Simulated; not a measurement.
Born–Oppenheimer molecular dynamics of BrCl$_{2}$GaH$_{2}$ (6 atoms, charge 0, multiplicity 1). It starts at the highest image of a converged band, a first-order saddle point between two minima.

All numbers below come from RKS PBE/def2-SVP.

```json
{
  "ensemble": "NVE (velocity Verlet)",
  "time step": "0.5 fs",
  "steps asked": "200",
  "starting velocities drawn for": "100 K",
  "seed": "8908"
}
```

Frames 1 fs apart, positions in Å.

Velocities at 20 fs (Å/ps):

```
Ga -0.17 0.28 0.30
H 9.88 15.19 3.09
Cl -0.04 0.21 -0.51
Cl 0.08 0.35 -0.59
Br 0.14 -0.56 0.26
H -10.69 -9.59 -4.97
```

```xyz
6
Properties=species:S:1:pos:R:3 time_fs=20 energy_less_start_eV=0.018 T=65
Ga 0.025 -0.221 0.013
H 0.020 0.068 1.621
Cl 1.881 0.204 -0.983
Cl -1.905 0.130 -0.965
Br 0.077 -2.620 1.060
H 0.014 -1.202 1.700
6
Properties=species:S:1:pos:R:3 time_fs=21 energy_less_start_eV=0.017 T=67
Ga 0.025 -0.221 0.013
H 0.030 0.085 1.624
Cl 1.881 0.204 -0.983
Cl -1.905 0.130 -0.966
Br 0.077 -2.620 1.060
H 0.004 -1.211 1.697
6
Properties=species:S:1:pos:R:3 time_fs=22 energy_less_start_eV=0.015 T=70
Ga 0.024 -0.220 0.013
H 0.039 0.102 1.627
Cl 1.881 0.204 -0.984
Cl -1.905 0.130 -0.966
Br 0.077 -2.621 1.060
H -0.006 -1.220 1.698
6
Properties=species:S:1:pos:R:3 time_fs=23 energy_less_start_eV=0.013 T=74
Ga 0.024 -0.220 0.013
H 0.048 0.121 1.630
Cl 1.881 0.204 -0.985
Cl -1.905 0.130 -0.967
Br 0.077 -2.622 1.061
H -0.016 -1.228 1.703
6
Properties=species:S:1:pos:R:3 time_fs=24 energy_less_start_eV=0.011 T=80
Ga 0.024 -0.219 0.013
H 0.055 0.140 1.631
Cl 1.881 0.204 -0.985
Cl -1.904 0.131 -0.967
Br 0.077 -2.623 1.061
H -0.024 -1.235 1.712
6
Properties=species:S:1:pos:R:3 time_fs=25 energy_less_start_eV=0.007 T=87
Ga 0.023 -0.218 0.014
H 0.061 0.159 1.629
Cl 1.881 0.205 -0.986
Cl -1.903 0.131 -0.967
Br 0.078 -2.624 1.061
H -0.032 -1.242 1.725
6
Properties=species:S:1:pos:R:3 time_fs=26 energy_less_start_eV=0.003 T=95
Ga 0.023 -0.218 0.014
H 0.066 0.177 1.625
Cl 1.881 0.205 -0.987
Cl -1.903 0.131 -0.968
Br 0.078 -2.625 1.061
H -0.039 -1.249 1.740
6
Properties=species:S:1:pos:R:3 time_fs=27 energy_less_start_eV=-0.002 T=103
Ga 0.022 -0.217 0.014
H 0.070 0.194 1.618
Cl 1.881 0.205 -0.987
Cl -1.902 0.131 -0.968
Br 0.078 -2.626 1.062
H -0.044 -1.256 1.758
6
Properties=species:S:1:pos:R:3 time_fs=28 energy_less_start_eV=-0.006 T=112
Ga 0.021 -0.216 0.014
H 0.072 0.209 1.608
Cl 1.881 0.205 -0.988
Cl -1.901 0.131 -0.968
Br 0.078 -2.627 1.062
H -0.049 -1.266 1.777
6
Properties=species:S:1:pos:R:3 time_fs=29 energy_less_start_eV=-0.011 T=121
Ga 0.021 -0.214 0.014
H 0.073 0.223 1.597
Cl 1.882 0.205 -0.989
Cl -1.900 0.131 -0.969
Br 0.078 -2.628 1.062
H -0.052 -1.277 1.797
6
Properties=species:S:1:pos:R:3 time_fs=30 energy_less_start_eV=-0.016 T=132
Ga 0.020 -0.213 0.014
H 0.072 0.235 1.583
Cl 1.882 0.205 -0.990
Cl -1.899 0.131 -0.969
Br 0.078 -2.629 1.062
H -0.053 -1.292 1.816
6
Properties=species:S:1:pos:R:3 time_fs=31 energy_less_start_eV=-0.023 T=145
Ga 0.019 -0.211 0.015
H 0.070 0.246 1.569
Cl 1.882 0.205 -0.990
Cl -1.897 0.130 -0.969
Br 0.078 -2.630 1.062
H -0.053 -1.310 1.834
```

Of the whole run (100 fs, mean temperature of the second half 670 K): The conserved energy stayed within 0.027 meV per atom of its start (net change -0.0052 meV per atom), so the integration is sound. The kinetic energy rose, since the run started high on the potential surface and went downhill. It ends in pieces (BrH + Cl2GaH), so much of that is their flight and rotation, not heat. A run of 0.1 ps of so small a system gives no equilibrium averages. The orbitals stay closed-shell, which can raise the energy where a bond breaks towards radicals; this wasn't checked here.

Time of the run: 100 s on 4 threads of Intel(R) Xeon(R) 6975P-C (Granite Rapids), on a shared host, peak memory 0.19 GiB.
